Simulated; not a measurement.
## A barrier at the coupled-cluster level

Start structure (CH7GaSe, singlet), relaxed at PBE0-D4/def2-TZVP:

```
10
angstrom
Ga -0.7868 -0.0523 -0.8398
C 0.6123 1.2598 -0.3404
H -0.5114 -1.0758 -2.0120
H -2.2883 0.2150 -0.4255
H 1.0571 -2.0009 1.0220
Se -0.4074 -1.9328 1.1141
H 0.5907 2.0979 -1.0434
H 1.6128 0.8238 -0.3829
H 0.4489 1.6682 0.6594
H -0.3281 -1.0029 2.2485
```

The step: CH₅Ga ([CH3][GaH2]) + H₂Se → GaH₃Se ([GaH2][SeH]) + CH₄; bonds formed: C2–H5; dative contacts that become bonds: Ga1–Se6; bonds broken: Ga1–C2, H5–Se6. Computed with an electronic-structure code (basis: def2-TZVPP and def2-QZVPP); correlated methods freeze the cores. Filled d shells of the heavier atoms are correlated. The def2 sets are not built for correlating such inner shells, so the correlated values are less sure here. Extrapolation: Hartree–Fock as exp(−7.88 √X), correlation as X^−2.97. Energies below are by CCSD(T) at an estimated basis limit (MP2 extrapolated from triple and quadruple zeta, plus CCSD(T) − MP2 in triple zeta).

Question: What are the electronic barrier and the energy of the step, from the start structure to the end structure? (Judge from chemistry; the value comes from the calculation.)

Answer: The calculation gives: Barrier 0.825 eV; step energy -1.013 eV (downhill); reverse barrier, their difference, 1.838 eV. Barrier and step energy count from the start structure, the reverse barrier from the end structure.

The saddle point: One imaginary mode of 1026i cm⁻¹.
```csv
pair,start (Å),saddle (Å),end (Å)
Ga1–Se6,2.74,2.61,2.33
C2–H5,3.56,1.56,1.09
Ga1–C2,1.98,2.13,3.30
H5–Se6,1.47,1.72,3.50
```

Zero-point energy (harmonic, PBE0-D4): ZPE is 1.771 eV at the start and 1.723 eV at the saddle, so the barrier goes from 0.825 to 0.777 eV.

No T1 diagnostic of these runs exceeds 0.012.

Exchanges of this kind with a chalcogen hydride build sulfide and selenide films.

Labels in which every atom is bracketed show which atoms are joined, not bond orders.

For scale, one of the runs: CCSD(T)/def2-TZVPP, 225 basis functions, launched by `dft run in.yaml --threads 8 --pin off --events-out ev --progress --plain --max-ram 19148MiB`. Time: 19 s of wall clock on 8 CPU threads of an Intel Xeon 6975P-C; the host was shared. Peak host memory: 4 GiB.
